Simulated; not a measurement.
A structure relaxed at B3LYP-D4/def2-SVP, charge 0, singlet:

Cartesian coordinates in Å:
```
Hf -0.4041 0.1871 0.2867
C -0.7583 0.3186 -1.8985
C -2.3549 0.6009 1.2458
C 0.0848 -1.9205 0.7732
S 1.3084 1.7961 1.0951
Si 2.8228 0.9050 -0.1352
H -0.4060 -0.5847 -2.4310
H -1.8448 0.4146 -2.0911
H -0.2640 1.1909 -2.3646
H -3.1267 -0.1240 0.9240
H -2.7259 1.6119 0.9914
H -2.2863 0.5412 2.3488
H 0.9656 -2.0200 1.4339
H 0.2842 -2.5187 -0.1357
H -0.7727 -2.3875 1.2957
H 3.9372 0.3479 0.6790
H 2.1826 -0.2297 -0.8845
H 3.3581 1.8708 -1.1332
```

Question: Give its formula, name or SMILES and point group.

Answer: (Me)3Hf-S-SiH3 (C3H12HfSSi). Point group Cs (tolerance 0.1 Å).

Question: Summarise the bond lengths by kind (pairs closer than 1.2 times the sum of covalent radii, bridged metal pairs left out).

Answer: 3 × C–Hf 2.21 to 2.22 Å; 1 × Hf–S 2.48 Å; 1 × S–Si 2.15 Å; 1 × Hf–Si 3.33 Å; 9 × C–H 1.11 Å; 3 × H–Si 1.49 to 1.50 Å. The metal has 4 neighbours: C 2.22 Å, C 2.21 Å, C 2.22 Å, S 2.48 Å.

In the def2 sets Hf takes a core potential; there is no spin–orbit coupling.

The B3LYP-D4/def2-SVP relaxation behind this (18 atoms in its input) took 51 s of wall time on 4 threads of Arm Neoverse V2. Command: `dft run in.yaml --threads 4 --pin off --events-out ev --progress --plain --max-ram 4787MiB`. The host was shared, and the program was a development build.
